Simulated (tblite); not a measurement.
Computed with GFN2-xTB (tblite): harmonic, unscaled wavenumbers at the GFN2-xTB geometry, gas phase. The method is semi-empirical: single wavenumbers can be off by several per cent or more. Modes of hydrogen on silicon can be 10 to 20 % off. One conformer each. Open shells enter through the occupations alone, without spin polarisation, and single modes of such species can be off by tens of per cent. Thermal functions are those of the rigid rotor and harmonic oscillator, without mixing of conformers.

Question: Order these by their ideal-gas entropy at 298.15 K and 1 bar, highest first (cal/(mol K)).
A. `C=Cn1[c]cnc1` [radical]
B. `C#C/C=C/[SiH](C)C`
C. `C=CS[C@@H]1C[Si@H]1C(C)=O`
D. `C#CC[SiH2]/C=C/C`
E. `C=CS[C@@H]1C[Si@@H]1C(C)=O`
F. `CC[Si@H]1C(=O)C=C1SC`

Answer: C (113.4), E (111.4), F (109.5), B (102.8), D (98.6), A (78.8).

| SMILES | atoms | mass (u) | symmetry number | modes under 300 cm⁻¹ | ZPE (kcal/mol) | S translation (cal/(mol K)) | S rotation | S vibration | S spin | S | Cp |
| --- | --- | --- | --- | --- | --- | --- | --- | --- | --- | --- | --- |
| C=CS[C@@H]1C[Si@H]1C(C)=O | 19 | 158.02 | 1 | 9 | 87.4 | 41.1 | 30.6 | 41.7 | 0.0 | 113.4 | 44.6 |
| C=CS[C@@H]1C[Si@@H]1C(C)=O | 19 | 158.02 | 1 | 9 | 87.5 | 41.1 | 30.4 | 39.9 | 0.0 | 111.4 | 44.5 |
| CC[Si@H]1C(=O)C=C1SC | 19 | 158.02 | 1 | 10 | 88.9 | 41.1 | 30.5 | 37.8 | 0.0 | 109.5 | 43.5 |
| C#C/C=C/[SiH](C)C | 17 | 110.06 | 1 | 9 | 82.7 | 40.0 | 28.9 | 33.9 | 0.0 | 102.8 | 38.9 |
| C#CC[SiH2]/C=C/C | 17 | 110.06 | 1 | 8 | 82.1 | 40.0 | 28.9 | 29.7 | 0.0 | 98.6 | 37.7 |
| C=Cn1[c]cnc1 | 12 | 93.05 | 1 | 3 | 55.6 | 39.5 | 26.7 | 11.3 | 1.4 | 78.8 | 23.9 |

Entropies and Cp are for 298.15 K and 1 bar.

Timing: 6 timed runs behind this (GFN2-xTB harmonic vibrations; inputs of 12 to 19 atoms) needed 0.27 to 0.98 s of wall time each (median 0.92 s), on one thread of Arm Neoverse N1 or Arm Neoverse V1. The hosts were shared, so the times are rough.
